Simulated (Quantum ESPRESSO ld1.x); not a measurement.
The numbers below are computed, except where a source is named.
ld1.x (Quantum ESPRESSO 7.5) input

```
 &input
    zed=87.0,
    iswitch=1,
    rel=0,
    dft='SLA-VWN',
    config='[He] 2s2 2p4',
    prefix='ld1',
    max_out_wfc=37,
    file_charge='ld1.rho',
 /
```

Command: `OMP_NUM_THREADS=1 ld1.x < ld1.in > ld1.out`

Output (excerpt):

```
     Program LD1 v.7.5 starts

     --------------------------- All-electron run ----------------------------

     atomic number is 87.00
     dft =SLA-VWN   lsd =0 sic =0 latt =0  beta=0.20 tr2=1.0E-14
     Exchange-correlation= SLA-VWN
                           (   1   2   0   0   0   0   0)
     mesh =2009 r(mesh) =  99.29467 a.u. xmin = -7.00 dx = 0.00800
     1 Ry =  13.60569312 eV

     n l     nl                  e(Ry)          e(Ha)          e(eV)
     1 0     1S 1( 2.00)     -7186.6838     -3593.3419    -97779.8149
     2 0     2S 1( 2.00)     -1683.9802      -841.9901    -22911.7179
     2 1     2P 1( 4.00)     -1658.9338      -829.4669    -22570.9438

     final scf error:  2.2E-16 reached in   9 iterations

     Etot =  -25499.565777 Ry,  -12749.782888 Ha, -346939.266726 eV

     Ekin =   25497.686392 Ry,   12748.843196 Ha,  346913.696390 eV
     Encl =  -51973.270502 Ry,  -25986.635251 Ha, -707132.369049 eV
     Eh   =    1194.805038 Ry,     597.402519 Ha,   16256.150685 eV
     Exc  =    -218.786704 Ry,    -109.393352 Ha,   -2976.744752 eV

     normalization and overlap integrals

     s(1S/1S) =  1.000000  <r> =   0.0174  <r2> =    0.0004  r(max) =   0.0116
     s(2S/2S) =  1.000000  <r> =   0.0712  <r2> =    0.0059  r(max) =   0.0617
     s(2P/2P) =  1.000000  <r> =   0.0599  <r2> =    0.0043  r(max) =   0.0477

     ------------------------ End of All-electron run ------------------------
```

Run on one thread of a shared host, so times are rough (Intel(R) Xeon(R) Processor @ 2.60GHz): 0.37 s of CPU time, 1.2 s wall, 9 iterations on 2009 mesh points.
